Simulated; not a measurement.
Spin states of Ga(Et)2 (C[CH2][Ga][CH2]C). Each multiplicity (2, 4) was relaxed separately from this start (or a copy with other small noise):

```xyz
15

Ga     0.4651     0.9149     0.8566
C      1.8406    -0.7956     1.1406
C      1.1660    -2.0670     0.5093
H      2.0303    -1.0115     2.1379
H      2.7747    -0.6605     0.5755
H      0.9525    -1.9051    -0.5811
H      0.1593    -2.2231     1.0241
H      1.7903    -2.9242     0.6030
C     -1.3491     0.7386    -0.4141
C     -1.5643     2.1200    -1.0933
H     -2.2305     0.4612     0.1997
H     -1.1763    -0.0184    -1.1680
H     -0.7185     2.3687    -1.7629
H     -1.6529     2.9332    -0.3430
H     -2.4870     2.0688    -1.6843
```

Charge 0. Energies are electronic, without zero-point terms. Only these multiplicities were tried. The multiplicity alone is fixed; the spatial state is the one that the search reached.

Q: Give the order of the spin states from PBE0/def2-TZVP (unrestricted).

A: Doublet < quartet. The doublet lies lowest; the quartet follows 68.5 kcal/mol above it.

```json
[
 {"state": "doublet", "ΔE (kcal/mol)": "0.0", "<S²>": "0.75", "point group": "C1 (nearly Cs)", "bonding": "same bonds, bent, 120°", "Hessian": "very flat minimum (lowest mode 5i cm⁻¹; its symmetry is not resolved)"},
 {"state": "quartet", "ΔE (kcal/mol)": "68.5", "<S²>": "3.76", "point group": "C1", "bonding": "same bonds, bent, 92°", "Hessian": "minimum"}
]
```

- doublet: distances Ga1–C2 2.014 Å, Ga1–C9 2.012 Å; angles at Ga1 120°.
- quartet: distances Ga1–C2 2.226 Å, Ga1–C9 2.273 Å; angles at Ga1 92°.
